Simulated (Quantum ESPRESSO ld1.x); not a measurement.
Problem. Cm+, configuration [Rn] 5f7 7s2 (the NIST ground configuration). All-electron calculation, scalar-relativistic Kohn-Sham, PBEsol, spin-unpolarised, spherical densities, point nucleus. Program: ld1.x of Quantum ESPRESSO 7.5. Some entries of the table are withheld. Estimate them.

| orbital | occ. | eigenvalue (hartree) | r(max) (bohr) |
|---|---|---|---|
| 1s | 2 | -4738.93 | 0.007488 |
| 2s | 2 | -901.112 | 0.04512 |
| 2p | 6 | -736.070 | 0.03910 |
| 3s | 2 | -230.929 | 0.1281 |
| 3p | 6 | -185.626 | 0.1321 |
| 3d | 10 | -149.111 | 0.1082 |
| 4s | 2 | (1) | 0.2847 |
| 4p | 6 | -45.8469 | (2) |
| 4d | 10 | -31.9646 | 0.3092 |
| 4f | 14 | -17.5708 | 0.2662 |
| 5s | 2 | -14.0415 | 0.5846 |
| 5p | 6 | -9.37782 | 0.6522 |
| 5d | 10 | -4.73304 | 0.7313 |
| 6s | 2 | -2.35143 | 1.230 |
| 6p | 6 | -1.23927 | 1.481 |
| 5f | 7 | (3) | (4) |
| 7s | 2 | (5) | 3.067 |

Solution. 
(1) 4s eigenvalue (hartree): -60.6051
(2) 4p r(max) (bohr): 0.3066
(3) 5f eigenvalue (hartree): -0.53691
(4) 5f r(max) (bohr): 0.9177
(5) 7s eigenvalue (hartree): -0.38815

Run time: the run behind this took 0.9 s of wall time on one thread of Intel Xeon at 2.6 GHz. The host was shared, so the time is rough.
